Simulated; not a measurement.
Program: an electronic-structure code.

Input file:

```yaml
crystal:
  lattice:
    - [6.32, 0.0, 0.0]
    - [0.0, 6.32, 0.0]
    - [0.0, 0.0, 6.32]
  atoms:
    - { symbol: W, position: [0.00025239, -0.01189449, 0.00516178] }
    - { symbol: W, position: [0.50021535, -0.00466026, -0.00214325] }
    - { symbol: W, position: [0.00023144, 0.49269426, 0.00515507] }
    - { symbol: W, position: [0.00015416, -0.01184771, 0.50046508] }
    - { symbol: W, position: [0.25090207, 0.24171206, 0.259964] }
    - { symbol: W, position: [0.50023646, 0.49100504, 0.01086888] }
    - { symbol: W, position: [0.50024175, -0.01773947, 0.50231078] }
    - { symbol: W, position: [0.7494504, 0.24170418, 0.25995877] }
    - { symbol: W, position: [0.00030437, 0.49039618, 0.50275743] }
    - { symbol: W, position: [0.22881431, 0.75858633, 0.23466895] }
    - { symbol: W, position: [0.21393779, 0.2172614, 0.77598983] }
    - { symbol: W, position: [0.50027619, 0.57642739, 0.41674405] }
    - { symbol: W, position: [0.77172976, 0.75856412, 0.23465882] }
    - { symbol: W, position: [0.78667699, 0.21727774, 0.77600408] }
    - { symbol: W, position: [0.25084982, 0.73329364, 0.75147653] }
    - { symbol: W, position: [0.74949405, 0.73323306, 0.75152645] }
    - { symbol: Na, position: [0.50037308, 0.35072753, 0.64247656] }
basis:
  ecutwfc: 420.0
kpoints:
  mp_grid: { grid: [3, 3, 3] }
hamiltonian:
  xc: pbesol
scf:
  occupations: { method: gaussian, width: 0.15 }
  lower_state_search: "off"
  max_iter: 51
neb:
  images: 7
  f_tol: 0.05
  initial_path: linear
  max_iterations: 8
  optimiser: lbfgs
  final_atoms:
    - { symbol: W, position: [0.00478377, -0.01175572, -3.872e-05] }
    - { symbol: W, position: [0.50013344, -0.01166318, -3.34e-05] }
    - { symbol: W, position: [0.0045924, 0.49278397, -8.283e-05] }
    - { symbol: W, position: [-0.00239184, -0.00464354, 0.49991593] }
    - { symbol: W, position: [0.2594907, 0.2418407, 0.2506616] }
    - { symbol: W, position: [0.5023945, 0.49045798, -6.683e-05] }
    - { symbol: W, position: [0.50194991, -0.01753066, 0.4999009] }
    - { symbol: W, position: [0.77565643, 0.21731532, 0.21365796] }
    - { symbol: W, position: [0.01035615, 0.49098793, 0.4998979] }
    - { symbol: W, position: [0.23423851, 0.75862259, 0.22847282] }
    - { symbol: W, position: [0.25951159, 0.24183606, 0.74916635] }
    - { symbol: W, position: [0.41649431, 0.57661355, 0.49995752] }
    - { symbol: W, position: [0.75111844, 0.73342205, 0.25062177] }
    - { symbol: W, position: [0.77563145, 0.21729377, 0.78617511] }
    - { symbol: W, position: [0.23415982, 0.75868288, 0.77137923] }
    - { symbol: W, position: [0.75110125, 0.7334171, 0.74918429] }
  order_check: true
```

Launched with:

```bash
$ dft run input.yaml --threads 4 --pin off --max-ram 10240MiB --backend cpu --events-out ev --progress --plain --runs-dir out
```

Problem. What does the program answer?

Solution. The program refused the input.

```
Error: invalid value for `neb.final_atoms`: lists 16 atoms but crystal.atoms has 17 — the final endpoint must contain the same atoms in the same order
```

Time and hardware: the PBEsol path search behind this (17 atoms in its input) lasted 0.04 s of wall time on 4 threads of AMD EPYC 7B13 (Zen 3). The host was shared, and the program was a development build.
